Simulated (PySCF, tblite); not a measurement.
Isomers of C5H11Si2 (doublet state). All values are computed: GFN2-xTB (tblite) harmonic vibrations without scaling, gas phase. Errors from tens to a few hundred cm⁻¹ against measured bands are possible. Modes of hydrogen on silicon can be 10 to 20 % off. One conformer each. Open shells enter through the occupations alone, without spin polarisation, and single modes of such species can be off by tens of per cent.

Electronic energies: B3LYP/pcH-1 single points on the GFN2-xTB geometries (PySCF, gas phase).

```
                   SMILES  electronic energy, lowest = 0 (kcal/mol)
C#C[C@@H]([SiH2])CC[SiH3]                                      45.0
 C/[C]=C\C1[SiH2]C[SiH2]1                                      29.4
     C=C(C)[Si]1C[SiH2]C1                                       0.0
C=C(C)[Si@H]1[CH][SiH2]C1                                      11.4
```

Problem. How do GFN2-xTB zero-point energies change the relative energies?

Solution. 
```json
{"SMILES": "C=C(C)[Si]1C[SiH2]C1", "ZPE (kcal/mol)": "86.7", "of it from modes above 1550 cm⁻¹": "47.7", "electronic (kcal/mol)": "0.0", "with ZPE, lowest = 0 (kcal/mol)": "0.0", "lowest mode (cm⁻¹)": "41", "rings": "1"}
{"SMILES": "C=C(C)[Si@H]1[CH][SiH2]C1", "ZPE (kcal/mol)": "83.7", "of it from modes above 1550 cm⁻¹": "46.5", "electronic (kcal/mol)": "11.4", "with ZPE, lowest = 0 (kcal/mol)": "8.4", "lowest mode (cm⁻¹)": "31", "rings": "1"}
{"SMILES": "C/[C]=C\\C1[SiH2]C[SiH2]1", "ZPE (kcal/mol)": "82.4", "of it from modes above 1550 cm⁻¹": "45.1", "electronic (kcal/mol)": "29.4", "with ZPE, lowest = 0 (kcal/mol)": "25.1", "lowest mode (cm⁻¹)": "35", "rings": "1"}
{"SMILES": "C#C[C@@H]([SiH2])CC[SiH3]", "ZPE (kcal/mol)": "81.7", "of it from modes above 1550 cm⁻¹": "45.4", "electronic (kcal/mol)": "45.0", "with ZPE, lowest = 0 (kcal/mol)": "39.9", "lowest mode (cm⁻¹)": "58", "rings": "0"}
```

The zero-point energies span 5.0 kcal/mol, from `C#C[C@@H]([SiH2])CC[SiH3]` to `C=C(C)[Si]1C[SiH2]C1`. The order is unchanged.

Problem. And how do the electronic energies of GFN2-xTB itself compare?

Solution. `C=C(C)[Si]1C[SiH2]C1` 0.0; `C=C(C)[Si@H]1[CH][SiH2]C1` 14.2; `C/[C]=C\C1[SiH2]C[SiH2]1` 14.1; `C#C[C@@H]([SiH2])CC[SiH3]` 3.6 kcal/mol, lowest = 0. Against the energies above, taken from the same isomer `C=C(C)[Si]1C[SiH2]C1`, the largest difference is 41.4 kcal/mol.

Problem. What do entropy and thermal enthalpy add at 298.15 K and 1 bar (rigid rotor, harmonic oscillator, one conformer each)?

Solution. 
| SMILES | point group | symmetry number | S (cal/(mol K)) | H − H(0) (kcal/mol) | ZPE + H − H(0) − TS (kcal/mol) |
| --- | --- | --- | --- | --- | --- |
| C=C(C)[Si]1C[SiH2]C1 | C1 | 1 | 101.2 | 7.02 | 63.6 |
| C=C(C)[Si@H]1[CH][SiH2]C1 | C1 | 1 | 102.5 | 7.30 | 60.5 |
| C/[C]=C\C1[SiH2]C[SiH2]1 | Cs | 1 | 103.5 | 7.24 | 58.8 |
| C#C[C@@H]([SiH2])CC[SiH3] | C1 | 1 | 105.3 | 7.68 | 57.9 |

S holds R ln(2S + 1) for the spin.

Wall times with 18 atoms in the input: PySCF (4 runs), 1.7 to 2.2 min each. They ran on one thread of various AMD EPYC and Arm Neoverse processors. The hosts were shared with other jobs, which can slow a run.
